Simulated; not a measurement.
`CC(O)SP` + `N[SiH3]` → `CC(O)N[SiH3]` + `PS`  (substitution at a C–S bond)

Program: an electronic-structure code. Geometries: PBE0-D4/def2-TZVP. ΔE: electronic, gas phase. CCSD(T)/CBS adds triple-zeta CCSD(T) − MP2 to the extrapolated MP2 energy (def2 sets, frozen cores). This one scheme is used for every species. One conformer a species, not always the lowest.

| species | SCS-MP2/def2-QZVPP energy (Eh) |
| --- | --- |
| `CC(O)SP` | -894.05512 |
| `N[SiH3]` | -346.75344 |
| `CC(O)N[SiH3]` | -500.36302 |
| `PS` | -740.44181 |

(1) Work out ΔE.

Largest T1 diagnostic among the species: 0.012.

Answers

(1) ΔE = (-500.36302) + (-740.44181) − (-894.05512) − (-346.75344) = 0.00373 Eh = +2.3 kcal/mol. CCSD(T)/CBS gives +2.3 kcal/mol.

The D4 term adds +0.7 kcal/mol with B3LYP and +0.3 kcal/mol with PBE0; it sums over pairs of atoms, weighted by their polarisabilities, and B3LYP, whose exchange is more repulsive, gets the larger term. In def2-TZVPP, CCSD(T) changes the Hartree–Fock value by +2.5 kcal/mol (the triples alone add +0.8 kcal/mol) and MP2 changes it by +3.9 kcal/mol. From PBE to PBE0 (25 % exact exchange), in def2-TZVPP and without D4, ΔE moves by −0.9 kcal/mol.

B3LYP here is the variant with VWN-RPA as its local correlation; programs differ in this.

Wall-clock times of runs on species here (5 to 14 atoms): PBE0-D4/def2-TZVPP single point (4 runs), 0.6 to 3.7 s each; CCSD(T)/def2-TZVPP single point (4 runs), 3.6 s to 4.7 min each. They ran on 2 to 4 threads of Arm Neoverse V1 or Arm Neoverse V2. The hosts were shared, and the program was a development build.
